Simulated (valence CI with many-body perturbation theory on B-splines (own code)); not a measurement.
# E1 transitions of Ra⁸¹⁺

Level of theory: valence CI with perturbative core correlation (CI+MBPT): five valence electrons over a frozen Dirac-Fock core [He], a basis of 9 s, 9 p, 8 d, 6 f, 3 g, 1 h functions for each j, with the one-electron correlation potential Σ1 (screened to all orders), the two-electron term Σ2, the three-electron term Σ3, Breit, model QED; selected single and double excitations, second order for the rest (own B-spline code, finite nucleus).

No measured spectrum was set against this ion. As an estimate, large intervals hold to a few tenths of a per cent, small ones and those within an open d or f shell to about a per cent. Among the levels kept, up to 1200 cm⁻¹ of a level comes from second order outside the variational space, and about a tenth of that is noise between levels of different J, which matters for small intervals.

Lines 201 to 250 of 256 in falling wavelength, among levels below 17485 eV, chosen from the strongest by gf and those to the six lowest levels. Wavelengths and rates use the calculated energies. Electric multipoles are in the length gauge, E1 and E2 with the static RPA response of the core. Weak lines are less certain than strong ones. Lines between different terms over intervals too small for the method are left out, as are lines whose strength nearly cancels. The highest levels of a list are the least certain.

Levels are named by their leading jj configuration (3d3/2^4 stands for four electrons in 3d with j = 3/2), which in mixed levels can hold well under half, so a name can repeat and another be missing. Letters in brackets count levels of one name in rising energy.

```
λ vac (nm)                               Upper                       Lower   A (s⁻¹)  S (a.u.)
   0.08971  (2s^2 2p1/2 2p3/2 3d5/2) J=3/2 [b]  (2s^2 2p1/2 2p3/2^2) J=1/2  2.83e+15  4.03e-03
   0.08967      (2s^2 2p1/2 2p3/2 3d5/2) J=1/2  (2s^2 2p1/2 2p3/2^2) J=1/2  3.10e+15  2.20e-03
   0.08965  (2s^2 2p1/2 2p3/2 3d5/2) J=7/2 [a]  (2s^2 2p1/2 2p3/2^2) J=5/2  4.46e+13  1.27e-04
   0.08965      (2s 2p1/2^2 2p3/2 3d5/2) J=5/2  (2s 2p1/2^2 2p3/2^2) J=5/2  2.28e+15  4.87e-03
   0.08961      (2s 2p1/2^2 2p3/2 3d5/2) J=7/2  (2s 2p1/2^2 2p3/2^2) J=5/2  4.11e+15  1.17e-02
   0.08957  (2s 2p1/2^2 2p3/2 3p3/2) J=3/2 [a]  (2s^2 2p1/2 2p3/2^2) J=1/2  1.27e+14  1.80e-04
   0.08957          (2s^2 2p1/2^2 3d5/2) J=5/2  (2s^2 2p1/2^2 2p3/2) J=3/2  3.03e+15  6.44e-03
   0.08953      (2s 2p1/2^2 2p3/2 3d5/2) J=3/2  (2s 2p1/2^2 2p3/2^2) J=5/2  3.91e+14  5.53e-04
   0.08950  (2s^2 2p1/2 2p3/2 3d5/2) J=3/2 [a]  (2s^2 2p1/2 2p3/2^2) J=5/2  1.46e+14  2.06e-04
   0.08948  (2s^2 2p1/2 2p3/2 3d5/2) J=5/2 [a]  (2s^2 2p1/2 2p3/2^2) J=5/2  9.97e+14  2.11e-03
   0.08939  (2s 2p1/2^2 2p3/2 3p3/2) J=1/2 [a]  (2s^2 2p1/2 2p3/2^2) J=1/2  1.63e+12  1.15e-06
   0.08938  (2s^2 2p1/2 2p3/2 3d5/2) J=5/2 [b]  (2s^2 2p1/2 2p3/2^2) J=5/2  1.38e+15  2.93e-03
   0.08936  (2s^2 2p1/2 2p3/2 3d5/2) J=3/2 [a]  (2s^2 2p1/2 2p3/2^2) J=3/2  1.99e+15  2.80e-03
   0.08934  (2s^2 2p1/2 2p3/2 3d5/2) J=5/2 [a]  (2s^2 2p1/2 2p3/2^2) J=3/2  1.81e+15  3.82e-03
   0.08932  (2s^2 2p1/2 2p3/2 3d5/2) J=7/2 [b]  (2s^2 2p1/2 2p3/2^2) J=5/2  4.67e+15  1.32e-02
   0.08925  (2s^2 2p1/2 2p3/2 3d5/2) J=3/2 [b]  (2s^2 2p1/2 2p3/2^2) J=5/2  3.15e+14  4.43e-04
   0.08924  (2s^2 2p1/2 2p3/2 3d5/2) J=5/2 [b]  (2s^2 2p1/2 2p3/2^2) J=3/2  2.93e+15  6.17e-03
   0.08919      (2s 2p1/2^2 2p3/2 3p3/2) J=7/2  (2s^2 2p1/2 2p3/2^2) J=5/2  2.30e+14  6.43e-04
   0.08911  (2s 2p1/2^2 2p3/2 3p3/2) J=3/2 [a]  (2s^2 2p1/2 2p3/2^2) J=5/2  2.85e+13  3.98e-05
   0.08911  (2s^2 2p1/2 2p3/2 3d5/2) J=3/2 [b]  (2s^2 2p1/2 2p3/2^2) J=3/2  1.82e+12  2.54e-06
   0.08907      (2s^2 2p1/2 2p3/2 3d5/2) J=1/2  (2s^2 2p1/2 2p3/2^2) J=3/2  2.83e+14  1.97e-04
   0.08897  (2s 2p1/2^2 2p3/2 3p3/2) J=3/2 [a]  (2s^2 2p1/2 2p3/2^2) J=3/2  3.84e+13  5.34e-05
   0.08897  (2s 2p1/2^2 2p3/2 3p3/2) J=5/2 [a]  (2s^2 2p1/2 2p3/2^2) J=5/2  2.59e+13  5.40e-05
   0.08883  (2s 2p1/2^2 2p3/2 3p3/2) J=5/2 [a]  (2s^2 2p1/2 2p3/2^2) J=3/2  9.28e+13  1.93e-04
   0.08879  (2s 2p1/2^2 2p3/2 3p3/2) J=1/2 [a]  (2s^2 2p1/2 2p3/2^2) J=3/2  2.99e+11  2.07e-07
   0.08874  (2s 2p1/2^2 2p3/2 3p3/2) J=3/2 [b]  (2s^2 2p1/2 2p3/2^2) J=1/2  3.11e+12  4.30e-06
   0.08870  (2s 2p1/2^2 2p3/2 3p3/2) J=1/2 [b]  (2s^2 2p1/2 2p3/2^2) J=1/2  3.00e+13  2.06e-05
   0.08843  (2s 2p1/2^2 2p3/2 3p3/2) J=5/2 [b]  (2s^2 2p1/2 2p3/2^2) J=5/2  5.13e+12  1.05e-05
   0.08829  (2s 2p1/2^2 2p3/2 3p3/2) J=5/2 [b]  (2s^2 2p1/2 2p3/2^2) J=3/2  1.94e+13  3.96e-05
   0.08828  (2s 2p1/2^2 2p3/2 3p3/2) J=3/2 [b]  (2s^2 2p1/2 2p3/2^2) J=5/2  2.02e+12  2.74e-06
   0.08815  (2s 2p1/2^2 2p3/2 3p3/2) J=3/2 [b]  (2s^2 2p1/2 2p3/2^2) J=3/2  7.21e+12  9.74e-06
   0.08811  (2s 2p1/2^2 2p3/2 3p3/2) J=1/2 [b]  (2s^2 2p1/2 2p3/2^2) J=3/2  3.49e+12  2.36e-06
   0.07949     (2s^2 2p1/2 2p3/2 3s) J=3/2 [a]  (2s^2 2p1/2^2 2p3/2) J=3/2  5.31e+13  5.27e-05
   0.07943         (2s^2 2p1/2 2p3/2 3s) J=1/2  (2s^2 2p1/2^2 2p3/2) J=3/2  1.01e+14  4.98e-05
   0.07940         (2s^2 2p1/2 2p3/2 3s) J=5/2  (2s^2 2p1/2^2 2p3/2) J=3/2  1.01e+14  1.50e-04
   0.07935     (2s^2 2p1/2 2p3/2 3s) J=3/2 [b]  (2s^2 2p1/2^2 2p3/2) J=3/2  6.00e+13  5.92e-05
   0.07672      (2s 2p1/2^2 2p3/2 3p1/2) J=5/2  (2s^2 2p1/2^2 2p3/2) J=3/2  1.10e+15  1.47e-03
   0.07672  (2s 2p1/2^2 2p3/2 3p1/2) J=3/2 [a]  (2s^2 2p1/2^2 2p3/2) J=3/2  4.25e+14  3.78e-04
   0.07620      (2s 2p1/2^2 2p3/2 3p1/2) J=1/2  (2s^2 2p1/2^2 2p3/2) J=3/2  1.10e+15  4.81e-04
   0.07619  (2s 2p1/2^2 2p3/2 3p1/2) J=3/2 [b]  (2s^2 2p1/2^2 2p3/2) J=3/2  6.96e+14  6.08e-04
   0.07379  (2s^2 2p1/2 2p3/2 3d3/2) J=5/2 [a]  (2s^2 2p1/2^2 2p3/2) J=3/2  1.03e+14  1.23e-04
   0.07379  (2s^2 2p1/2 2p3/2 3d3/2) J=3/2 [a]  (2s^2 2p1/2^2 2p3/2) J=3/2  5.72e+14  4.54e-04
   0.07374  (2s^2 2p1/2 2p3/2 3d3/2) J=1/2 [a]  (2s^2 2p1/2^2 2p3/2) J=3/2  1.39e+14  5.49e-05
   0.07363  (2s^2 2p1/2 2p3/2 3d3/2) J=5/2 [b]  (2s^2 2p1/2^2 2p3/2) J=3/2  3.93e+15  4.65e-03
   0.07361  (2s^2 2p1/2 2p3/2 3d3/2) J=3/2 [b]  (2s^2 2p1/2^2 2p3/2) J=3/2  3.51e+15  2.77e-03
   0.07355  (2s^2 2p1/2 2p3/2 3d3/2) J=1/2 [b]  (2s^2 2p1/2^2 2p3/2) J=3/2  3.98e+15  1.56e-03
   0.07275  (2s^2 2p1/2 2p3/2 3d5/2) J=3/2 [a]  (2s^2 2p1/2^2 2p3/2) J=3/2  5.33e+11  4.05e-07
   0.07274  (2s^2 2p1/2 2p3/2 3d5/2) J=5/2 [a]  (2s^2 2p1/2^2 2p3/2) J=3/2  6.97e+12  7.94e-06
   0.07267  (2s^2 2p1/2 2p3/2 3d5/2) J=5/2 [b]  (2s^2 2p1/2^2 2p3/2) J=3/2  1.85e+13  2.10e-05
   0.07258  (2s^2 2p1/2 2p3/2 3d5/2) J=3/2 [b]  (2s^2 2p1/2^2 2p3/2) J=3/2  2.54e+13  1.92e-05
```

Time and hardware: the run behind this needed 2.9 min (wall time) on one thread of Arm Neoverse V1. The host was shared with other jobs, which can slow a run.
